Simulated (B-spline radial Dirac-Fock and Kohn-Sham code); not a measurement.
**Ionisation of each subshell: Th⁷⁸⁺**

System: the Th⁷⁸⁺ ion, 1s2 2s2 2p6 3s2; nuclear rms radius 5.7848 fm (A = 232).

Model: multi-electron Dirac-Fock with separately optimised hole states, Breit and Lamb-shift corrections added in first order. Program: a radial atomic solver. Electron correlation is not included. Energies are counted from the vacuum level.

All terms are in eV, carry their sign (relaxation lowers the binding energy) and add up to the binding energy; ⟨r⟩ is the mean radius of the orbital in the initial state.

```tsv
subshell	−ε (Koopmans)	relaxation	Breit	QED	binding energy	⟨r⟩ (bohr)
K (1s)	118140.2	-30.26	-429.02	-237.81	117443.1	0.014
L1 (2s)	27903.1	-4.28	-51.12	-40.14	27807.6	0.058
L2 (2p1/2)	27214.0	-6.90	-86.09	-3.26	27117.8	0.047
L3 (2p3/2)	23676.0	-4.46	-44.22	-5.63	23621.7	0.056
M1 (3s)	11364.6	-0.28	-13.19	-11.12	11340.0	0.141
```

For the deepest level, K (1s), the Breit terms make up -0.365 % of the binding energy, QED -0.202 % and orbital relaxation -0.026 %.

Spin-orbit splittings: 2p 3496.1 eV.

Going to the tabulated ground configuration of the next ion removes an electron from M1 (3s), computed at 11340.0 eV. NIST lists 11340 ± 120 eV as the ionisation energy of this species (theoretical), +0.03 eV from the computed value, within the stated uncertainty.
